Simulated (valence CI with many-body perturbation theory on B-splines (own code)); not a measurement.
Ts103+: calculated level list

Calculated by relativistic CI+MBPT: four valence electrons over a frozen Dirac-Fock core [Ne], a basis of 11 s, 11 p, 10 d, 8 f, 5 g, 2 h functions for each j, with the one-electron correlation potential Σ1, the two-electron term Σ2, the three-electron term Σ3, Breit, model QED; selected CI, second order for the rest, scaled by the run's own slope (own B-spline code, finite nucleus).

The last digits are not significant, and no measured levels were compared; by estimate large intervals hold to a few tenths of a per cent, small ones and those within an open d or f shell to about a per cent. Among the levels kept, up to 930 cm⁻¹ of a level comes from second order outside the variational space, and about a tenth of that is noise between levels of different J, which matters for small intervals. The start configuration was taken from a lighter ion of the sequence.

Levels 136 to 180 of 181, with energies above the lowest level, (3s^2 3p1/2^2) J=0. "Leading %" is the weight of the configuration and term that name the level; weights of strongly mixed levels are sums over their largest components and can fall short. In the jj column 3d3/2^4 stands for four electrons in 3d with j = 3/2.

```tsv
No.	Configuration	Term	J	E (eV)	Leading %	Second component	g	Leading jj
136	3p⁴	¹D	2	12342	32	16 % 3p⁴ ³P	1.225	3s 3p3/2^2 3d3/2 (51 %)
137	3p⁴	³P	1	12355	66	14 % 3s3p²3d ⁵P	1.588	3p1/2 3p3/2^3 (66 %)
138	3s3p²3d	⁵P	1	12381	30	19 % 3p⁴ ³P	1.608	3s 3p3/2^2 3d3/2 (81 %)
139	3s3p²3d	³F	3	12382	25	24 % 3s3p²3d ⁵D	1.232	3s 3p3/2^2 3d3/2 (100 %)
140	3s3p²3d	⁵D	2	12389	20	19 % 3p⁴ ¹D	1.210	3s 3p3/2^2 3d3/2 (72 %)
141	3s3p²3d	³F	4	12390	43	23 % 3s3p²3d ⁵F	1.179	3s 3p3/2^2 3d3/2 (100 %)
142	3s²3p4d	³F°	3	12413	44	33 % 3s²3p4d ¹F°	1.085	3s^2 3p1/2 4d5/2 (100 %)
143	3s²3p4d	³P°	2	12416	47	35 % 3s²3p4d ³D°	1.282	3s^2 3p1/2 4d5/2 (97 %)
144	3s3p²3d	³D	1	12440	61	15 % 3s3p²3d ⁵F	0.588	3s 3p3/2^2 3d3/2 (97 %)
145	3s3p²4d	³D	2	12457	29	15 % 3s3p²4d ³F	1.067	3s 3p1/2^2 4d3/2 (96 %)
146	3s3p²4d	³D	1	12460	49	32 % 3s3p²4d ⁵F	0.482	3s 3p1/2^2 4d3/2 (100 %)
147	3s3p²3d	³F	3	12462	32	29 % 3s3p²3d ¹F	0.975	3s 3p3/2^2 3d3/2 (100 %)
148	3s3p²3d	³D	2	12464	47	27 % 3s3p²3d ¹D	1.070	3s 3p3/2^2 3d3/2 (98 %)
149	3s3p²3d	³P	0	12469	78	11 % 3s3p²3d ¹S		3s 3p3/2^2 3d3/2 (99 %)
150	3s3p²3d	³D	1	12484	45	19 % 3s3p²3d ³P	1.018	3s 3p3/2^2 3d3/2 (87 %)
151	3s3p²3d	³F	2	12490	26	20 % 3s3p²3d ³D	1.022	3s 3p3/2^2 3d3/2 (78 %)
152	3s²3p4f	³G	3	12508	73	19 % 3s²3p4f ¹F	0.799	3s^2 3p1/2 4f5/2 (100 %)
153	3s²3p4f	³F	2	12523	43	32 % 3s²3p4f ¹D	0.884	3s^2 3p1/2 4f5/2 (96 %)
154	3s²3p4f	³D	3	12633	54	30 % 3s²3p4f ³F	1.190	3s^2 3p1/2 4f7/2 (99 %)
155	3s²3p4f	³G	4	12637	42	33 % 3s²3p4f ¹G	1.060	3s^2 3p1/2 4f7/2 (100 %)
156	3p³3d	³F°	2	12700	40	18 % 3p³3d ³D°	0.985	3p1/2 3p3/2^2 3d3/2 (86 %)
157	3p³3d	⁵D°	1	12708	41	37 % 3p³3d ³D°	1.009	3p1/2 3p3/2^2 3d3/2 (92 %)
158	3p³3d	⁵D°	0	12717	51	23 % 3p³3d ³P°		3p1/2 3p3/2^2 3d3/2 (92 %)
159	3p³3d	³G°	3	12724	32	31 % 3p³3d ³F°	1.015	3p1/2 3p3/2^2 3d3/2 (95 %)
160	3p³3d	³G°	4	12725	45	35 % 3p³3d ¹G°	1.019	3p1/2 3p3/2^2 3d3/2 (90 %)
161	3s3p²4d	³D	3	12743	40	15 % 3s3p²4d ⁵D	1.310	3s 3p1/2^2 4d5/2 (99 %)
162	3s3p²4d	³D	2	12746	27	23 % 3s3p²4d ³F	1.049	3s 3p1/2^2 4d5/2 (100 %)
163	3p³3d	³F°	2	12758	31	19 % 3p³3d ⁵D°	1.037	3p1/2 3p3/2^2 3d3/2 (80 %)
164	3s3p3d²	⁵D°	1	12765	21	16 % 3p³3d ³P°	1.219	3s 3p3/2 3d3/2^2 (56 %)
165	3p³3d	³F°	2	12767	39	10 % 3p³3d ¹D°	0.916	3p1/2 3p3/2^2 3d3/2 (67 %)
166	3p³3d	³D°	3	12770	16	15 % 3p³3d ¹F°	1.126	3p1/2 3p3/2^2 3d3/2 (65 %)
167	3s3p3d²	⁵D°	0	12799	66	23 % 3s3p3d² ³P°		3s 3p3/2 3d3/2^2 (92 %)
168	3p³3d	³D°	1	12808	19	13 % 3p³3d ¹P°	0.961	3p1/2 3p3/2^2 3d3/2 (65 %)
169	3s3p3d²	⁵G°	3	12808	17	14 % 3s3p3d² ⁵F°	1.040	3s 3p3/2 3d3/2^2 (82 %)
170	3s3p3d²	³G°	4	12816	27	26 % 3s3p3d² ³F°	1.111	3s 3p3/2 3d3/2^2 (90 %)
171	3s3p3d²	⁵F°	2	12818	18	12 % 3p³3d ³D°	1.111	3s 3p3/2 3d3/2^2 (66 %)
172	3s3p3d²	⁵D°	1	12827	20	16 % 3p³3d ³D°	1.113	3p1/2 3p3/2^2 3d3/2 (63 %)
173	3s3p²4f	³F°	2	12838	47	30 % 3s3p²4f ⁵G°	0.649	3s 3p1/2^2 4f5/2 (100 %)
174	3s3p²4f	³F°	3	12841	30	15 % 3s3p²4f ³G°	1.029	3s 3p1/2^2 4f5/2 (100 %)
175	3s3p3d²	³P°	2	12863	30	14 % 3s3p3d² ⁵P°	1.430	3s 3p3/2 3d3/2^2 (79 %)
176	3s3p3d²	³F°	2	12883	38	15 % 3s3p3d² ¹D°	0.885	3s 3p3/2 3d3/2^2 (88 %)
177	3s3p3d²	³D°	1	12883	28	12 % 3s3p3d² ¹P°	0.791	3s 3p3/2 3d3/2^2 (83 %)
178	3s3p3d²	³G°	3	12890	31	13 % 3s3p3d² ¹F°	0.966	3s 3p3/2 3d3/2^2 (78 %)
179	3s3p3d²	³P°	1	12941	21	18 % 3s3p3d² ¹P°	1.055	3s 3p3/2 3d3/2^2 (81 %)
180	3s3p²4f	³F°	4	12962	41	16 % 3s3p²4f ⁵D°	1.230	3s 3p1/2^2 4f7/2 (100 %)
```

The calculation behind this needed 2.3 min (wall time) on one thread of Intel Xeon Platinum 8488C (Sapphire Rapids). The host was shared, so the time is rough.
